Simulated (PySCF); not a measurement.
Ga2(mu-NH2)2(Cl)4 (Cl4Ga2H4N2), SMILES [Cl][Ga]([NH2])[Cl].[NH2][Ga]([Cl])[Cl] (of the two monomers; the molecule is their bridged dimer), neutral, multiplicity 1.

Coordinates come from a B3LYP-D3(BJ)/def2-SVP optimisation. The isomer is the one that the SMILES or the coordinates give; other isomers of the formula were not compared. Other conformers were not sampled.

Two levels are set side by side: PBE/def2-SVP (PySCF) and CAM-B3LYP/def2-SVP (PySCF). Same geometry, gas phase. Differences are taken from unrounded values.

| quantity | CAM-B3LYP | PBE | PBE minus CAM-B3LYP |
|---|---|---|---|
| orbital gap (eV) | 10.35 | 5.62 | -4.73 |
| highest occupied level (eV) | -10.11 | -7.35 | 2.76 |
| lowest empty level (eV) | 0.24 | -1.73 | -1.97 |
| mean polarisability (bohr³) | 91.1 | 97.6 | 6.4 |

PBE's occupied levels lie high since its potential decays too fast outside the molecule; exact exchange lowers them and widens the gap. Loosely held outer electrons make PBE densities more polarisable. Differences between two approximate levels are no errors against the true value.

Rough cost on one machine, each run with all the roots and properties that it gave: CAM-B3LYP against PBE within a factor of 2.
